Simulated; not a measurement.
`OBB[SiH3]` + `C[N]([SiH3])[GeH3]` → `CBBO` + `[SiH3][N]([SiH3])[GeH3]`  (redistribution)

Program: an electronic-structure code. Geometries: PBE0-D4/def2-TZVP. ΔE: electronic, gas phase. CBS: MP2 limit from def2 TZ/QZ plus the TZ coupled-cluster correction, frozen cores. Functionals use def2-TZVPP. B3LYP here is the variant with VWN-RPA as its local correlation; programs differ in this. HSE06 is defined as in plane-wave codes. For Ge outer-core shells are correlated without core-valence functions, which leaves a few kJ/mol of doubt a bond. Scalar relativity is left out up to krypton. Each species was taken in one conformer, which may not be the lowest.

| level | ΔE (kJ/mol) | difference from CCSD(T)/CBS |
| --- | --- | --- |
| LDA (SPW92) | -133.0 | 18.3 |
| PBE-D4 | -133.1 | 18.2 |
| revPBE-D4 | -131.8 | 19.5 |
| BLYP-D4 | -140.3 | 11.0 |
| r2SCAN-D4 | -146.7 | 4.6 |
| B97M-V | -143.4 | 7.9 |
| B3LYP-D4 | -145.9 | 5.4 |
| r2SCANh-D4 | -148.2 | 3.1 |
| HSE06-D4 | -140.1 | 11.2 |
| BHLYP-D4 | -154.4 | -3.1 |
| ωB97X-V | -144.5 | 6.8 |
| ωB97M-V | -152.3 | -1.0 |
| PBE-QIDH | -149.8 | 1.5 |
| PBE | -130.9 | 20.4 |
| revPBE | -129.3 | 22.0 |
| BLYP | -136.3 | 15.0 |
| r2SCAN | -146.3 | 5.0 |
| PBE0 | -138.2 | 13.1 |
| B3LYP | -142.4 | 8.9 |
| r2SCANh | -147.7 | 3.6 |
| r2SCAN0 | -149.6 | 1.7 |
| HSE06 | -138.2 | 13.1 |
| BHLYP | -150.1 | 1.2 |
| CAM-B3LYP | -146.7 | 4.6 |
| LC-ωPBE | -144.4 | 6.9 |
| HF/def2-SVP | -141.0 | 10.3 |
| MP2/def2-SVP | -142.1 | 9.2 |
| CCSD/def2-SVP | -132.2 | 19.1 |
| CCSD(T)/def2-SVP | -131.3 | 20.0 |
| HF/def2-TZVPP | -154.0 | -2.7 |
| MP2/def2-TZVPP | -158.9 | -7.6 |
| SCS-MP2/def2-TZVPP | -155.6 | -4.3 |
| CCSD/def2-TZVPP | -148.8 | 2.5 |
| CCSD(T)/def2-TZVPP | -148.2 | 3.1 |
| HF/def2-QZVPP | -155.5 | -4.2 |
| MP2/def2-QZVPP | -161.1 | -9.8 |
| SCS-MP2/def2-QZVPP | -157.8 | -6.5 |
| HF/CBS(def2) | -155.7 | -4.4 |
| MP2/CBS(def2) | -161.9 | -10.6 |
| CCSD/CBS(def2) | -151.9 | -0.6 |
| CCSD(T)/CBS | -151.3 | 0 |

Largest T1 diagnostic among the species: 0.014.

From r2SCAN to r2SCAN0 (25 % exact exchange), in def2-TZVPP and without D4, ΔE moves by −3.3 kJ/mol. The D4 term adds −3.5 kJ/mol with B3LYP and −1.9 kJ/mol with PBE0; it sums over pairs of atoms, weighted by their polarisabilities, and B3LYP, whose exchange is more repulsive, gets the larger term.

CCSD(T)/CBS has its own doubt, a few kJ/mol and more with outer-core shells, so smaller differences from it don't rank the levels.

Wall-clock times of runs on species here (10 to 13 atoms): revPBE-D4/def2-TZVPP single point (4 runs), 1.9 to 11 s each; LC-wPBE/def2-TZVPP single point (4 runs), 2.4 to 14 s each; B3LYP-D4/def2-TZVPP single point (4 runs), 3.7 to 22 s each; wB97X-V/def2-TZVPP single point (4 runs), 7 to 31 s each; MP2/def2-QZVPP single point (4 runs), 20 to 84 s each; CCSD(T)/def2-TZVPP single point (4 runs), 70 s to 8.2 min each. They ran on 2 to 4 threads of various AMD EPYC and Arm Neoverse processors. The hosts were shared, so the times are rough. The program was a development build.
